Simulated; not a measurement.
Reactions of `CO[SiH2]S[SiH2]Cl`.

Isolated molecules relaxed with PBE0-D4/def2-TZVP; ΔE leaves out vibrations. CBS: MP2 limit from def2 TZ/QZ plus the TZ coupled-cluster correction, frozen cores. This one scheme is used for every species. def2 core potentials past Kr. For Se, Sn outer-core shells are correlated without core-valence functions, which leaves a few kJ/mol of doubt a bond. Scalar relativity is left out up to krypton. Each species was taken in one conformer, which may not be the lowest.

```tsv
reaction	CCSD(T)/CBS(def2) (kJ/mol)
`CO[SiH2]S[SiH2]Cl` → `S[SiH2]Cl` + `CO[SiH]`	253
`CO[SiH2]S[SiH2]Cl` + `B[SeH]` → `B[Se][SiH2]Cl` + `CO[SiH2]S`	?
`CO[SiH2]S[SiH2]Cl` + H–F → `F[SiH2]S[SiH2]Cl` + CH₃OH	-35
`CO[SiH2]S[SiH2]Cl` + `N[SiH](O)S` → `CS[SiH](N)O` + `O[SiH2]S[SiH2]Cl`	-46
`CO[SiH2]S[SiH2]Cl` + H₂ → `CO[SiH2]S[SiH3]` + HCl	77
`CO[SiH2]S[SiH2]Cl` → `CO[SiH2]S` + `[SiH]Cl`	268
`CO[SiH2]S[SiH2]Cl` + `F[SiH](F)S` → `F[SiH](F)S[SiH2]Cl` + `CO[SiH2]S`	7
`CO[SiH2]S[SiH2]Cl` + H–F → `CO[SiH2]S[SiH2]F` + HCl	-35
`CO[SiH2]S[SiH2]Cl` + `C[SiH](C)[SnH3]` → `CO[SiH2][SnH3]` + `C[SiH](C)S[SiH2]Cl`	?
`CO[SiH2]S[SiH2]Cl` + `N[SiH2][SiH3]` → `[SiH3][SiH2]N[SiH2]Cl` + `CO[SiH2]S`	?
```

Fill in the missing values. (Best estimate.)

The calculation gave: `CO[SiH2]S[SiH2]Cl` + `B[SeH]` → `B[Se][SiH2]Cl` + `CO[SiH2]S`: +13.5 kJ/mol; `CO[SiH2]S[SiH2]Cl` + `C[SiH](C)[SnH3]` → `CO[SiH2][SnH3]` + `C[SiH](C)S[SiH2]Cl`: +3.1 kJ/mol; `CO[SiH2]S[SiH2]Cl` + `N[SiH2][SiH3]` → `[SiH3][SiH2]N[SiH2]Cl` + `CO[SiH2]S`: -3.5 kJ/mol.

Largest T1 diagnostic: 0.015, for `CO[SiH]`.

Wall times of runs on species here (2 to 15 atoms): PBE0-D4/def2-TZVP relaxation (24 runs), 0.15 s to 2.7 min each on 2 to 4 threads, plus one NVIDIA H100 GPU for 7 of the runs; PBE0-D4/def2-TZVP vibrational analysis (14 runs), 0.15 s to 6.3 min each on 2 to 4 threads, plus one NVIDIA H100 GPU for one of the runs. They ran on various AMD EPYC and Arm Neoverse processors (where recorded). Some hosts and some GPUs were shared, so the times are rough. The program was a development build.
